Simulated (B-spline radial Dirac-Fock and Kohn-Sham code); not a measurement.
**How core holes in Fm⁵⁺ decay**

System: Fm⁵⁺, [Rn] 5f9.

These are calculated numbers from a radial atomic solver; the model is one-electron (LDA, Dirac) transition rates at Dirac-Fock energies.

Partial widths are in eV. Coster-Kronig decay leaves a hole in the same principal shell; its rates are the weakest part of the model, often 1.5 to 2.5 times too large and more for N holes. Holes without an open Auger channel, or with an unreliable SCF state, are not listed.

```csv
hole,radiative,Auger,Coster-Kronig,total,fluorescence yield,lifetime (fs)
K (1s),127,2.42,0,129,0.981,0.00510
L1 (2s),3.80,2.37,11.3,17.5,0.217,0.0376
L2 (2p1/2),6.43,3.16,2.67,12.3,0.524,0.0537
L3 (2p3/2),5.28,5.05,0,10.3,0.511,0.0637
M1 (3s),0.197,1.86,18.1,20.1,0.00980,0.0327
M2 (3p1/2),0.205,1.95,13.8,15.9,0.0129,0.0413
M3 (3p3/2),0.232,2.93,8.85,12.0,0.0193,0.0548
M4 (3d3/2),0.317,4.04,0.440,4.80,0.0660,0.137
M5 (3d5/2),0.290,4.37,0,4.66,0.0622,0.141
N1 (4s),0.0137,0.605,11.9,12.5,0.00110,0.0528
N2 (4p1/2),0.0161,0.651,9.00,9.67,0.00166,0.0681
N3 (4p3/2),0.0109,0.759,7.35,8.12,0.00134,0.0811
N4 (4d3/2),0.00745,0.890,4.52,5.42,0.00138,0.121
N5 (4d5/2),0.00575,1.01,4.92,5.93,0.000970,0.111
N6 (4f5/2),0.000267,0.677,0,0.677,0.000395,0.972
N7 (4f7/2),0.000237,0.799,0,0.799,0.000296,0.824
```
